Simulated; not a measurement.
The gradient vanishes at this geometry of Ga(Me)2(NH2) (point group C2v).

```xyz
12

Ga     0.0000    -0.0897     0.0000
C      1.7647     0.8136     0.0000
H      2.6894     1.3655    -0.0001
H      1.9238    -0.2620     0.0001
H      0.9401     1.5310     0.0001
C     -1.7647     0.8136     0.0000
H     -2.6894     1.3654     0.0001
H     -1.9238    -0.2620    -0.0001
H     -0.9401     1.5309    -0.0001
N      0.0000    -1.9007     0.0000
H     -0.8385    -2.4528     0.0000
H      0.8385    -2.4527     0.0000
```
Charge 0, spin multiplicity 1.

### Question
Is this stationary point a minimum or a saddle point for PBE0/def2-TZVP, restricted? Give the evidence from the Hessian.

### Answer
Saddle of order 6. Vibrational wavenumbers (cm⁻¹): 1735i, 1465i, 524i, 473i, 371i, 368i, 176, 196, 204, 225, 227, 463, 506, 568, 610, 725, 767, 1309, 1334, 1500, 1532, 1561, 3017, 3075, 3245, 3284, 3296, 3303, 3636, 3748. The lowest imaginary mode moves mainly the methyl hydrogens, out of the plane. Stepping along it and relaxing lowers the energy by 644.0 kJ/mol: the bonds are kept (that point against this one: sorted bond angles differing by up to 65°), and the point group is then C2v (minimum).  The drop is so large because both methyl groups are forced flat in this all-planar geometry and become tetrahedral on relaxing.
